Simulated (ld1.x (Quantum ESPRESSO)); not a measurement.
# Pseudopotential generation for Ni: ultrasoft, PBE, fully relativistic.

Input for ld1.x (Quantum ESPRESSO) 7.5:

```
&input
   title='Ni', zed=28., rel=2, dft='PBE', iswitch=3,
   config='[Ar] 3d8.5 4s1.5 4p0 4f-2', rel_dist='average',
   nld=7, rlderiv=3.40, eminld=-2.0, emaxld=5.0, deld=0.02
 /
 &inputp
   pseudotype=3, tm=.true., lloc=-1, rcloc=2.80,
   nlcc=.true., new_core_ps=.true., rcore=0.80,
   file_pseudopw='Ni.UPF', file_wfcaegen='ae.wfc', file_wfcncgen='nc.wfc', file_beta='beta', file_chi='chi', file_wfcusgen='us.wfc'
 /
8
4S  1  0   1.50   0.00  1.90  2.40  0.0
4S  1  0   0.00   1.05  1.90  2.40  0.0
4P  2  1   0.00   0.00  2.20  2.95  0.0
4P  2  1   0.00   0.75  2.20  2.95  0.0
3D  3  2   8.50   0.00  0.75  0.95  0.0
3D  3  2   0.00   0.05  0.75  0.95  0.0
4F  4  3  -2.00   0.30  2.30  3.15  0.0
4F  4  3  -2.00   2.75  2.30  3.15  0.0
 &test
   configts(1)='3d8.5 4s1.5 4p0'
 /
```

Command:

```bash
ld1.x < Ni.in > Ni.out
```

Resulting log (shortened: banner, matrices, multipoles, cross overlaps and the repeated all-electron block are left out):

```
[... start of the log left out ...]
      Wfc-us  4P rcutus= 2.983  Estimated cut-off energy=     8.28 Ry

      Wfc   4P  rcut= 2.210  Using Troullier-Martins method
      Wfc-us  4P rcutus= 2.983  Estimated cut-off energy=    10.34 Ry

      Wfc   4P  rcut= 2.210  Using Troullier-Martins method
      Wfc-us  4P rcutus= 2.983  Estimated cut-off energy=    10.25 Ry

      Wfc   3D  rcut= 0.754  Using Troullier-Martins method
      Wfc-us  3D rcutus= 0.944  Estimated cut-off energy=   127.35 Ry

      Wfc   3D  rcut= 0.754  Using Troullier-Martins method
      Wfc-us  3D rcutus= 0.944  Estimated cut-off energy=   127.30 Ry

      Wfc   3D  rcut= 0.754  Using Troullier-Martins method
      Wfc-us  3D rcutus= 0.944  Estimated cut-off energy=   129.40 Ry

      Wfc   3D  rcut= 0.754  Using Troullier-Martins method
      Wfc-us  3D rcutus= 0.944  Estimated cut-off energy=   129.27 Ry

      Wfc   4F  rcut= 2.323  Using Troullier-Martins method
      Wfc-us  4F rcutus= 3.136  Estimated cut-off energy=    14.15 Ry

      Wfc   4F  rcut= 2.323  Using Troullier-Martins method
      Wfc-us  4F rcutus= 3.136  Estimated cut-off energy=    14.15 Ry

      Wfc   4F  rcut= 2.323  Using Troullier-Martins method
      Wfc-us  4F rcutus= 3.136  Estimated cut-off energy=    17.90 Ry
           3        1196        1195   98.770155553465727

 %%%%%%%%%%%%%%%%%%%%%%%%%%%%%%%%%%%%%%%%%%%%%%%%%%%%%%%%%%%%%%%%%%%%%%%%%%%%%%
     Error in routine compute_chi (1):
     n is too large
 %%%%%%%%%%%%%%%%%%%%%%%%%%%%%%%%%%%%%%%%%%%%%%%%%%%%%%%%%%%%%%%%%%%%%%%%%%%%%%

     stopping ...
```

The run stopped because near the origin the numerical χ = (ε − T − V_loc)φ did not join its small-r series within 0.05 bohr.

The run took about 0.15 s on one core of a shared server CPU.
